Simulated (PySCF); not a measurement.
These 2 structures share the formula C2H8SSi. Method used: PBE0-D3(BJ)/def2-SVP geometry optimisation, gas phase (PySCF 2.14.0). Energies are electronic, without zero-point or thermal terms, for one conformer each. No frequencies were run at this level. Point groups hold within 0.08 Å.

Question: Order them by energy at this level, lowest first, and give relative energies in kcal/mol.
A. `[CH3:1][SiH2:2][S:3][CH3:4]` with C1–Si2–S3–C4 -179°
B. `[CH3:1][CH2:2][SiH2:3][SH:4]` with C1–C2–Si3–S4 179°, C2–Si3–S4–H 66°

Answer: B (0.0), A (2.3).

As drawn, the lower has an S–H bond, which the higher lacks. Neighbours under 2.5 kcal/mol apart (CC[SiH2]S and C[SiH2]SC) can change places with a better method, another conformer or zero-point energy.

| SMILES | E (Eh) | E rel (kcal/mol) | dipole (D) | point group | A, B, C (MHz) |
| --- | --- | --- | --- | --- | --- |
| CC[SiH2]S | -768.11418 | 0.0 | 1.88 | – | 14027, 1792, 1668 |
| C[SiH2]SC | -768.11044 | 2.3 | 0.92 | Cs | 10549, 2315, 1990 |

Question: How do the relative energies change in single points at B3LYP/pcSseg-2 (no added dispersion term) on the same geometries?

Answer: 
| SMILES | PBE0-D3(BJ)/def2-SVP (kcal/mol) | B3LYP/pcSseg-2 (kcal/mol) | shift |
| --- | --- | --- | --- |
| CC[SiH2]S | 0.0 | 0.0 | 0.0 |
| C[SiH2]SC | 2.3 | 0.4 | -1.9 |

Each column counts from its own lowest isomer. The order is unchanged; the largest shift is 1.9 kcal/mol.

Wall time of the runs with 12 atoms in the input: PBE0-D3(BJ)/def2-SVP geometry optimisation (2 runs), 15 to 35 s each; B3LYP/pcSseg-2 NMR shielding (2 runs), 28 to 32 s each. They ran on one thread of Arm Neoverse V1 or Arm Neoverse V2 (where recorded). Each time covers all that its run computed. Some hosts were shared, so the times are rough.
